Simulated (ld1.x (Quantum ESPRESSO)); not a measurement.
**Br (Z = 35): excitation energies, all-electron against TM**

ld1.x (Quantum ESPRESSO) 7.5 input, shortened:

```
&input
   title='Br', zed=35., rel=1, dft='PBE', iswitch=3,
   config='[Ar] 3d10 4s2 4p5'
 /
 &inputp
   pseudotype=2, tm=.true., lloc=-1, rcloc=1.30,
   nlcc=.true., new_core_ps=.true.
 /
3
4S  1  0   2.00   0.00  1.05  1.05  0.0
4P  2  1   5.00   0.00  1.80  1.80  0.0
3D  3  2  10.00   0.00  0.75  0.75  0.0
 &test
   configts(1)='3d10 4s2 4p5'
 /
```

Energies are relative to the spin-unpolarised reference configuration 3d10 4s2 4p5; without spin polarisation the order of configurations can differ from experiment. Not all tests gave a result: 4 of 7 tests not solved or not reliable. Left out of the table: 3d10 4s2 4p3 (solver errors, printed error +21 meV); 3d10 4s2 4p2 (solver errors, printed error +68 meV); 3d10 4s2 4p5.3 (solver errors, printed error +0.6 meV); 3d9 4s2 4p6 (solver errors, printed error +22 meV). The frozen-core shift is the all-electron ΔE with the core orbitals held at their reference shape minus the fully relaxed ΔE.

| valence configuration | charge | ΔE all-electron (eV) | error AE − PS (meV) | frozen-core shift (meV) |
| --- | --- | --- | --- | --- |
| 3d10 4s2 4p4 | +1 | 12.554 | +2.6 | +1.4 |
| 3d10 4s2 4p4.5 | +0.5 | 5.075 | +0.1 | n/a |
| 3d10 4s1 4p5 | +1 | 25.558 | +9.6 | +2.3 |

Levels in the configuration 3d10 4s1 4p5:

| level | all-electron (eV) | pseudo (eV) |
| --- | --- | --- |
| 3d | -79.480 | -79.472 |
| 4s | -31.213 | -31.188 |
| 4p | -18.129 | -18.105 |

Run time: the run behind this took 2.1 s (wall time) on one thread (processor not recorded).
